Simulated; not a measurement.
Two isomers of CH5NO2Si: A = `NC1O[SiH2]O1`, B = `N[SiH2]OC=O`.

Calculated with an electronic-structure code (gas phase, PBE0-D4/def2-TZVP geometries, no zero-point term in ΔE). CCSD(T)/CBS is the MP2 limit (def2-TZVPP, def2-QZVPP) plus CCSD(T) − MP2 in def2-TZVPP, frozen cores. DFT in def2-TZVPP. B3LYP here is the variant with VWN-RPA as its local correlation; programs differ in this. Each species was taken in one conformer, which may not be the lowest.

Which is lower in electronic energy at CCSD(T)/CBS, and by how much? (Best estimate.)

The calculation gave: B, by 16.4 kcal/mol.

Give E(B) − E(A) in kcal/mol with B3LYP-D4, r2SCAN-D4, MP2/def2-TZVPP, CCSD/def2-TZVPP, PBE0-D4, B3LYP, B2PLYP. (Estimate.)

Computed: B3LYP-D4 -19.9, r2SCAN-D4 -17.3, MP2/def2-TZVPP -16.6, CCSD/def2-TZVPP -16.6, PBE0-D4 -15.4, B3LYP -20.4, B2PLYP -19.4. None reverses the order clearly.

Largest T1 diagnostic: 0.015.

In def2-TZVPP, CCSD(T) changes the Hartree–Fock value by +4.0 kcal/mol (the triples alone add −0.2 kcal/mol) and MP2 changes it by +4.3 kcal/mol. From PBE to PBE0 (25 % exact exchange), in def2-TZVPP and without D4, E(B) − E(A) moves by +2.1 kcal/mol.

Wall-clock times of runs on species here (10 atoms): PBE0-D4/def2-TZVPP single point (2 runs), 1.4 to 2.5 s each; CCSD(T)/def2-TZVPP single point (2 runs), 30 s to 1.9 min each. They ran on 4 threads of Arm Neoverse V1 or Intel Xeon 6975P-C. The hosts were shared, so the times are rough. The program was a development build.
